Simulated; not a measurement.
The numbers below are computed, except where a source is named.
Excited configurations of neutral thorium: one electron is placed in a higher orbital outside [Rn] 6d1 7s2. The ground configuration is [Rn] 6d2 7s2. Code: a radial shooting solver on a logarithmic mesh with Libxc functionals. Model: scalar-relativistic Kohn-Sham, PBE, spin-polarised, spherical densities, finite nucleus; open shells are filled with parallel spins first (spin-orbit coupling, left out, can overturn this in heavy ions); Fermi nuclear charge, rms radius 5.7848 fm. Excitation = E - E(ground); binding = E(ion) - E, where the ion is the core of charge +1; n* = 1/sqrt(2 binding) in atomic units, and the quantum defect is n - n*.

outer orbital,excitation (eV),binding (eV),quantum defect,eigenvalue (eV),<r> (bohr)
5f,0.304,6.226,3.522,-1.533,1.787
6f,5.536,0.994,2.300,-0.465,15.82
7p,2.405,4.125,5.184,-2.286,5.349
7d,4.918,1.612,4.095,-0.807,10.82
7f,5.813,0.717,2.643,-0.400,26.50

The Delta-SCF ionisation energy is 6.530 eV (NIST Atomic Spectra Database: 6.307 eV, measured). Self-interaction in the functional shifts the binding energies and quantum defects, so they are the method's values and not measured ones. Open shells are spherical and high-spin; term and fine-structure splittings are not resolved. Spin-orbit splitting is averaged out at the scalar-relativistic level.

Cost: 7 timed runs behind this took 0.42 to 0.74 s of wall time each (median 0.44 s), on one thread of Arm Neoverse N1. The hosts were shared, so the times are rough.
